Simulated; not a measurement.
Basis-set extrapolation for CBCl$_{2}$NO (`O=C=NB(Cl)Cl`) (PBE0-D4/def2-TZVP geometry, frozen core, the Gaussian-basis code of the program). Multiplicity 1, RHF reference.

```csv
,def2-TZVPP,def2-QZVPP
HF,-1111.103453,-1111.136492
MP2 correlation,-1.028342,-1.114365
CCSD(T) correlation,-1.103309,not run
```

Energies in hartree. Use E(X) = E(∞) + A·exp(−7.88·√X) for Hartree–Fock and E(X) = E(∞) + B·X^(−2.97) for correlation, with X = 3 and 4, and add CCSD(T) minus MP2 of the smaller set to the MP2 limit.

What is the CCSD(T) energy at the basis-set limit?

HF limit: -1111.136492 + (-0.033039) × 0.13774 = -1111.14104. MP2 limit: -1.114365 + (-0.086023) × 0.74074 = -1.17809. Higher-order term: -1.103309 − (-1.028342) = -0.07497. Total: -1112.39410 hartree, 5.10 eV below CCSD(T)/def2-TZVPP.

Wall-clock times of runs on this molecule (6 atoms): PBE0-D4/def2-TZVPP single point, 1.9 s; PBE0-D4/def2-TZVP vibrational analysis, 69 s. They ran on 4 threads of Arm Neoverse V2. The hosts were shared, so the times are rough. The program was a development build.
